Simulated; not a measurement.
As IV, configuration [Ne] 3s2 3p5 3d10 4s2 5s1 (not the ground configuration).

All-electron calculation, scalar-relativistic Kohn-Sham, LDA (Slater exchange, Perdew-Wang correlation), spin-polarised, spherical densities, finite nucleus; open shells are filled with parallel spins first; Fermi nuclear charge, rms radius 4.0968 fm. Program: a radial shooting solver on a logarithmic mesh with Libxc functionals.

Energy parts (Ry):
| part | energy |
|---|---|
| total | -4499.81016 |
| kinetic | 4585.11364 |
| electron-nucleus | -10740.35794 |
| Hartree | 1812.56953 |
| exchange-correlation | -157.13539 |

Orbitals (lengths in bohr, moments of r in powers of bohr; r(90%) holds 90 % of the orbital's charge):
| orbital | occ. | eigenvalue (Ry) | <1/r> | r(90%) | <r^2> |
|---|---|---|---|---|---|
| 1s up | 1 | -864.4053 | 33.42 | 0.0814 | 0.002793 |
| 1s down | 1 | -864.3435 | 33.42 | 0.0814 | 0.002793 |
| 2s up | 1 | -113.3425 | 7.360 | 0.314 | 0.04860 |
| 2s down | 1 | -113.2925 | 7.360 | 0.314 | 0.04859 |
| 2p up | 3 | -100.0616 | 7.221 | 0.289 | 0.03847 |
| 2p down | 3 | -99.99690 | 7.221 | 0.289 | 0.03847 |
| 3s up | 1 | -17.95231 | 2.406 | 0.885 | 0.4057 |
| 3s down | 1 | -17.82555 | 2.403 | 0.886 | 0.4068 |
| 3p up | 3 | -13.81131 | 2.262 | 0.931 | 0.4343 |
| 3p down | 2 | -13.68695 | 2.258 | 0.933 | 0.4361 |
| 3d up | 5 | -6.93859 | 1.976 | 1.06 | 0.5134 |
| 3d down | 5 | -6.82989 | 1.971 | 1.07 | 0.5184 |
| 4s up | 1 | -3.89884 | 0.8153 | 2.39 | 3.030 |
| 4s down | 1 | -3.86791 | 0.8149 | 2.38 | 3.023 |
| 4p up | 0 | -2.95586 | 0.7099 | 2.74 | 3.935 |
| 4p down | 0 | -2.92292 | 0.7128 | 2.72 | 3.891 |
| 4d up | 0 | -1.68341 | 0.5058 | 3.85 | 7.587 |
| 4d down | 0 | -1.63110 | 0.5166 | 3.80 | 7.365 |
| 5s up | 1 | -1.54534 | 0.3710 | 5.03 | 14.25 |
| 5s down | 0 | -1.46760 | 0.3683 | 5.10 | 14.52 |

The highest occupied level is 5s up at -21.025 eV. The configuration is held as typed, so some empty levels lie below it. Summed over all electrons, <r^2> = 28.78 bohr^2, which gives a Langevin (diamagnetic) susceptibility term of -22.8 x 10^-6 cm^3/mol. Spin moment in Bohr magnetons: 2.

Time and hardware: the calculation behind this took 0.21 s on one thread (processor not recorded).
